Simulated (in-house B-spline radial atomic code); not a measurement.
## RPA and G0W0 on r2SCAN: No2+

Configuration [Rn] 5f14, mean-field start r2SCAN. Computed with a B-spline radial code for spherical atoms: all electrons, scalar-relativistic (spin-free one-electron X2C), finite nucleus, each spin shell either full or empty, empty states to l = 9 with an (l + 1/2)⁻⁴ tail; G0W0 by contour deformation at full frequency.

Without the two-electron picture change, the correlation of inner shells comes somewhat too large for so heavy an element.

Command:
```bash
python run_gw.py task.json out
```
Settings (radii: box in bohr, nucleus in fm):
```
Z                        102
electrons                100
configuration            [Rn] 5f14
hamiltonian              x2c
method                   r2scan
lmax                     9
rms_radius               5.89892
spin_polarised           False
box_radius               17.55
intervals                68
```

Cost of the run: 6.8 s on 1 thread of Intel(R) Xeon(R) Platinum 8375C CPU @ 2.90GHz, with other jobs on the host.

Energies (hartree):

```json
{"term": "mean-field total", "value": "-36598.71814"}
{"term": "Hartree-Fock functional on these orbitals", "value": "-36588.36252"}
{"term": "direct second order", "value": "-11.419"}
{"term": "second-order exchange", "value": "2.7276"}
{"term": "SOSEX correction", "value": "2.5224"}
```

(1) What is the RPA correlation energy, and what remains with SOSEX?

Quasi-particle levels (eV):

```tsv
level	occupied	mean field	Σx - vxc	Σc	QP weight	G0W0
5f	yes	-20.739	-8.82	?	?	?
7s	no	-15.055	3.67	-1.40	0.972	-12.789
```

G0W0 = mean field + (Σx - vxc) + Σc, with Σc (partial-wave tail included) taken at the quasi-particle energy. Only the outer levels were computed. Levels of low weight are left out.

(2) Where does G0W0 put 5f?

## Answers

(1) RPA gives -9.7487 hartree (-2.65 eV per electron); RPA + SOSEX gives -7.2263, and the second-order doubles -8.691 hartree (no singles). RPA lacks exchange-type terms and so overcorrelates at short range.

(2) At -27.736 eV, with Σc = 1.82 eV and a quasi-particle weight of 0.874. The tabulated removal energy is 25.8 ± 0.4 eV (NIST, semi-empirical); the calculation leaves out spin-orbit coupling, Breit and QED terms, and what these don't explain is the method's own error.
